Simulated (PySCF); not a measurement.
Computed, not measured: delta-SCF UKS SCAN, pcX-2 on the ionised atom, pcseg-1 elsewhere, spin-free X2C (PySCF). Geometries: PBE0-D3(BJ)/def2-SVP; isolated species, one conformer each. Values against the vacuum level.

Question: Order these sites by rising C 1s binding energy.
A. C1 in `[CH3:1][CH:2]([CH3:3])[CH:4]([CH3:5])[CH3:6]`
B. C7 in `[F:1][CH:2]([F:3])/[CH:4]=[CH:5]/[C@@H:6]1[CH2:7][O:8]1`
C. C7 in `[CH3:1][CH:2]([CH3:3])[C@H:4]([CH3:5])[CH2:6][CH2:7][SiH3:8]`
D. C3 in `[F:1][CH2:2][CH:3]([F:4])[CH2:5][F:6]`
E. C6 in `[F:1][CH:2]([F:3])[C@H:4]1[CH:5]=[CH:6][CH2:7][O:8]1`

Answer: C (290.02 eV), A (290.28 eV), E (290.83 eV), B (292.44 eV), D (293.74 eV).

From the lowest up, the atoms are bonded to: C, 2 H and Si (290.02); C and 3 H (290.28); C (double bond), C and H (290.83); O, C and 2 H (292.44); F, 2 C and H (293.74).

Question: Rank by computed O 1s binding energy, lowest first.
A. Oxygen in `O=CN1CCC[SiH2]1`
B. Oxygen in `CO[SiH]1C[SiH2]C1`
C. Oxygen in `FC(F)[C@H]1C=CCO1`

Answer: A (536.87 eV), B (537.83 eV), C (538.72 eV).

From the lowest up, the atoms are bonded to: C (double bond) (536.87); C and Si (537.83); 2 C (538.72).

Time and hardware: 7 timed runs behind this (inputs of 11 to 26 atoms) took 28 s to 2.8 min of wall time each (median 72 s), on one thread of various Arm Neoverse and Intel Xeon processors (where recorded). Some hosts were shared with other jobs.
